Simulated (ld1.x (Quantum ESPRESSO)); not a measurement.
## Pseudopotential generation for Fm (Z = 100): TM, PW91, scalar-relativistic.

```json
{
 "Element": "Fm (Z = 100)",
 "Generator": "ld1.x (Quantum ESPRESSO) 7.5",
 "Type": "norm-conserving Troullier–Martins (Kleinman–Bylander form)",
 "Functional": "PW91",
 "Relativity": "scalar-relativistic",
 "Frozen core": "[Rn]",
 "Valence charge": "14",
 "Reference configuration": "5f11 6d1 7s2 7p0",
 "Partial waves": "7s (bound): rc 2.55 bohr; 7p (bound, empty): rc 4.20 bohr; 6d (bound): rc 3.20 bohr; 5f (bound): rc 1.25 bohr",
 "Local potential": "all-electron potential smoothed inside 2.65 bohr (lloc = -2)",
 "Core correction": "Bessel-smoothed model core inside 1.00 bohr"
}
```

All-electron outer shells of the reference configuration (PW91, scalar-relativistic, ld1.x):

| shell | level (eV) | outermost node (bohr) | outermost maximum (bohr) |
| --- | --- | --- | --- |
| 6s | -64.38 | 0.66 | 1.13 |
| 6p | -28.25 | 0.76 | 1.38 |
| 5f | -9.77 | 0.37 | 0.81 |
| 7s | -4.93 | 1.48 | 3.03 |
| 6d | -1.65 | 0.90 | 2.16 |
| 7p | -1.15 | 1.94 | 4.63 |

Results:

* Cutoffs needed: 180 Ry and 260 Ry (the cutoffs (Ry, on a coarse ladder) from which the occupation-weighted sum of valence levels, in a spherical-Bessel basis at the reference potential, stays within 10 and 1 mRy of its value at 400 Ry)
* Ghost test: no extra level below or beside the all-electron valence levels (s, p, d, f tested) (spherical-Bessel basis up to 400 Ry, 20 bohr box)
* Largest excitation error: -1970 meV (all-electron minus pseudo) for 5f10 6d0 7s0 7p0, out of 7 test configurations

Generation and tests took about 2 s on one core of a shared server CPU.
